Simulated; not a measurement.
Reactions of `BC(B)[SiH3]`.

Program: an electronic-structure code. Geometries: PBE0-D4/def2-TZVP. ΔE: electronic, gas phase. CBS: MP2 limit from def2 TZ/QZ plus the TZ coupled-cluster correction, frozen cores. This one scheme is used for every species. For Ge outer-core shells are correlated without core-valence functions, which leaves a few kJ/mol of doubt a bond. Scalar relativity is left out up to krypton. One conformer a species, not always the lowest.

Question: Order these by ΔE at CCSD(T)/CBS, lowest first. (Best estimate.)
A. `BC(B)[SiH3]` + `C=CC[SiH3]` → `BC(=C)C[SiH3]` + `BC[SiH3]`
B. `BC(B)[SiH3]` + silanol → `BC(B)O[SiH3]` + SiH₄
C. `BC(B)[SiH3]` + `CCCO` → `CCCO[SiH3]` + `BCB`
D. `BC(B)[SiH3]` + `CCO[SiH3]` → `B[SiH2]OCC` + `BC[SiH3]`
E. `BC(B)[SiH3]` + `[OH][GeH2][OH]` → `[OH][GeH2][O][SiH3]` + `BCB`
F. `BC(B)[SiH3]` + `C#[C][GeH2][OH]` → `[BH2][GeH2][OH]` + `BC([SiH3])C#C`
G. `BC(B)[SiH3]` + `CNCSC` → `CNCS[SiH3]` + `BC(B)C`
H. `BC(B)[SiH3]` + `CS[SiH2]O` → `BO[SiH2]SC` + `BC[SiH3]`

Answer: H (-98.6 kJ/mol), E (-73.0 kJ/mol), C (-56.6 kJ/mol), G (-23.9 kJ/mol), A (+12.4 kJ/mol), D (+62.2 kJ/mol), F (+88.2 kJ/mol), B (+134.1 kJ/mol).

Largest T1 diagnostic: 0.013, for `BC(B)O[SiH3]`.

Wall times of runs on species here (5 to 15 atoms): PBE0-D4/def2-TZVP relaxation (22 runs), 2 to 66 s each; PBE0-D4/def2-TZVP vibrational analysis (15 runs), 9 s to 3.8 min each. They ran on 2 to 4 threads of various AMD EPYC, Arm Neoverse and Intel Xeon processors (where recorded). Some hosts were shared with other jobs. The program was a development build.
